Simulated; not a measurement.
The numbers below are computed, except where a source is named.
The einsteinium ion Es+, configuration [Rn] 5f11 6d1 (not the ground configuration).

Code: a radial shooting solver on a logarithmic mesh with Libxc functionals. Model: Dirac Kohn-Sham, BLYP, spin-unpolarised, spherical densities, point nucleus; open shells fill j = l - 1/2 first.

Energy parts (Ry):
| part | energy |
|---|---|
| total | -68016.4829 |
| kinetic | 87546.1323 |
| electron-nucleus | -179507.4096 |
| Hartree | 25048.8052 |
| exchange-correlation | -1104.0108 |

Orbitals (lengths in bohr, moments of r in powers of bohr):
orbital  occ.  eigenvalue (Ry)       <r^4>
1s1/2       2        -10215.44   1.303e-07
2s1/2       2        -1963.183  0.00001700
2p1/2       2        -1896.315   9.510e-06
2p3/2       4        -1487.735  0.00002060
3s1/2       2        -507.0216   0.0006043
3p1/2       2        -476.8354   0.0005062
3p3/2       4        -380.8722   0.0008868
3d3/2       4        -334.9174   0.0005502
3d5/2       6        -316.3720   0.0006422
4s1/2       2        -134.7100     0.01183
4p1/2       2        -120.8635     0.01185
4p3/2       4        -94.93139     0.01948
4d3/2       4        -73.48750     0.01957
4d5/2       6        -68.86781     0.02232
4f5/2       6        -40.60827     0.02107
4f7/2       8        -39.33358     0.02243
5s1/2       2        -31.06786      0.1949
5p1/2       2        -25.41380      0.2267
5p3/2       4        -18.75320      0.3785
5d3/2       4        -10.58753      0.5910
5d5/2       6         -9.60239      0.6876
5f5/2       6         -0.78586       6.713
5f7/2       5         -0.65565       8.848
6s1/2       2         -4.64410       4.887
6p1/2       2         -2.98662       8.180
6p3/2       4         -1.98159       17.69
6d3/2       1         -0.44699       246.0
6d5/2       0         -0.40803       328.1

The highest occupied level is 6d3/2 at -6.082 eV. Summed over all electrons, <r^2> = 66.13 bohr^2, which gives a Langevin (diamagnetic) susceptibility term of -52.4 x 10^-6 cm^3/mol. The density falls to 0.001 e/bohr^3 at r = 4.15 bohr.

The run behind this needed 0.27 s (wall time) on one thread (processor not recorded).
